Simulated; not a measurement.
Reactions of C$_{3}$H$_{9}$NSi (`CC([SiH3])=CN`).

Computed with an electronic-structure code on PBE0-D4/def2-TZVP structures; ΔE is electronic, products minus reactants. CBS: MP2 limit from def2 TZ/QZ plus the TZ coupled-cluster correction, frozen cores. This one scheme is used for every species. Double bonds are as drawn, so ΔE can hold a change between cis and trans. Functionals use def2-TZVPP. def2 core potentials past Kr. For Ge, Te outer-core shells are correlated without core-valence functions, which leaves a few kJ/mol of doubt a bond. Scalar relativity is left out up to krypton. Each species was taken in one conformer, which may not be the lowest.

```tsv
reaction	ωB97M-V (kJ/mol)	CCSD/CBS(def2) (kJ/mol)
`C/C([SiH3])=C\N` + `C=CCO` → `C=CCO[SiH3]` + `C/C=C/N`	-70	-75
`C/C([SiH3])=C\N` + `CS[Si]O` → `CS[Si]O[SiH3]` + `C/C=C/N`	-77	-84
`C/C([SiH3])=C\N` + `[OH][GeH2][SiH3]` → `[SiH3][O][GeH2][SiH3]` + `C/C=C/N`	-90	-97
`C/C([SiH3])=C\N` + `NC[SiH2]N` → `CN[SiH2]CN` + `N/C=C/[SiH3]`	44	45
`C/C([SiH3])=C\N` + `FBF` → `FB[SiH3]` + `C/C(F)=C/N`	264	267
`C/C([SiH3])=C\N` + `COCCO` → `COCCOC` + `N/C=C/[SiH3]`	52	55
`C/C([SiH3])=C\N` + `C[O][AlH][SH]` → `C[O][AlH][S][SiH3]` + `C/C=C/N`	-47	-51
`C/C([SiH3])=C\N` + `CN[SiH3]` → `CN([SiH3])[SiH3]` + `C/C=C/N`	-41	-45
`C/C([SiH3])=C\N` + `CCNCF` → `FCNC[SiH3]` + `CC(C)=CN`	21	20
`C/C([SiH3])=C\N` + `ClC[TeH]` → `[SiH3][Te]CCl` + `C/C=C/N`	-43	-49
```

Question: Give the CCSD(T)/CBS values in the same order. (Best estimate.)

Answer: Computed: -71, -80, -92, 47, 268, 56, -49, -43, 21, -48 kJ/mol.

Largest T1 diagnostic: 0.014, for `FB[SiH3]`.

Wall times of runs on species here (4 to 16 atoms): PBE0-D4/def2-TZVPP single point (25 runs), 0.6 to 5.5 s each on 2 to 4 threads, plus one NVIDIA H100 GPU for one of the runs; PBE0-D4/def2-TZVP vibrational analysis (16 runs), 14 s to 6.8 min each on 2 to 4 threads, plus one NVIDIA H100 GPU for one of the runs. They ran on various AMD EPYC, Arm Neoverse and Intel Xeon processors (where recorded). Some hosts and some GPUs were shared with other jobs. The program was a development build.
